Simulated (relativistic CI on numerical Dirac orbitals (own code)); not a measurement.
Calculated at this level of theory: Dirac-Coulomb-Breit CI, orbitals from a KLI potential per configuration, a model potential for QED, unscaled Slater integrals (own radial code, finite nucleus).

Configuration list (outside the closed core [Ne]): 3s2 3p6 3d10, 3s2 3p6 3d9 4s, 3s2 3p6 3d9 4p, 3s2 3p6 3d9 4d, 3s2 3p5 3d10 4s, 3s2 3p6 3d9 4f, 3s2 3p5 3d10 4p, 3s2 3p6 3d8 4s2, 3s2 3p6 3d8 4s 4p, 3s2 3p5 3d10 4d, 3s2 3p6 3d9 5s, 3s2 3p6 3d8 4s 4d, 3s2 3p6 3d8 4p2, 3s2 3p5 3d10 4f, 3s 3p6 3d10 4s, 3s2 3p5 3d9 4s2, 3s2 3p6 3d9 5p, 3s2 3p6 3d8 4p 4d, 3s2 3p6 3d9 5d, 3s2 3p5 3d9 4s 4p, 3s 3p6 3d10 4p, 3s2 3p6 3d9 5f, 3s2 3p6 3d9 5g, 3s2 3p6 3d8 4d2, 3s2 3p5 3d9 4s 4d, 3s2 3p5 3d9 4p2, 3s 3p6 3d10 4d, 3s2 3p4 3d10 4s2, 3s 3p6 3d9 4s2, 3s2 3p5 3d10 5s, 3s2 3p6 3d9 6s, 3s2 3p5 3d9 4p 4d, 3s2 3p6 3d9 6p, 3s 3p6 3d10 4f, 3s2 3p5 3d10 5p, 3s2 3p6 3d9 6d. Levels of other configurations are missing.

At this charge energies of transitions that change n are usually good to better than 1 %, and those within a shell (Δn = 0) to a few per cent.

Outline of the computed level scheme of Bk LXX. Lowest level of each configuration: 3s2 3p6 3d10 1S_0 at 0.00 eV; 3s2 3p6 3d9 4s 3D_3 at 3021.08 eV; 3s2 3p6 3d9 4p 3P°_2 at 3180.75 eV; 3s2 3p5 3d10 4s 3P°_2 at 3824.20 eV; 3s2 3p6 3d9 4d 3P_1 at 3834.78 eV; 3s2 3p5 3d10 4p 3D_2 at 3986.55 eV; 3s2 3p6 3d9 4f 3P°_0 at 4149.90 eV.

Some strong electric-dipole decays among the lowest 45 levels: 3s2 3p5 3d10 4s 1P°_1 → 3s2 3p6 3d10 1S_0 (7.9e+13 s⁻¹); 3s2 3p6 3d9 4p 1P°_1 → 3s2 3p6 3d10 1S_0 (5.4e+13 s⁻¹); 3s2 3p6 3d9 4p 3D°_1 → 3s2 3p6 3d10 1S_0 (3.6e+13 s⁻¹); 3s2 3p6 3d9 4p 3P°_1 → 3s2 3p6 3d10 1S_0 (1.7e+13 s⁻¹); 3s2 3p5 3d10 4p 3P_1 → 3s2 3p6 3d9 4p 3P°_2 (7.1e+12 s⁻¹); 3s2 3p6 3d9 4d 3G_3 → 3s2 3p6 3d9 4p 3F°_2 (6.7e+12 s⁻¹); 3s2 3p6 3d9 4d 3G_4 → 3s2 3p6 3d9 4p 3F°_3 (6.7e+12 s⁻¹); 3s2 3p5 3d10 4s 1P°_1 → 3s2 3p6 3d9 4s 1D_2 (6.0e+12 s⁻¹).

LS names give the leading component of a level, which can be under half, so a name can repeat, a term be missing and a line seem to break the LS rules.

The run behind this took 4 s of wall time on one thread (processor not recorded).
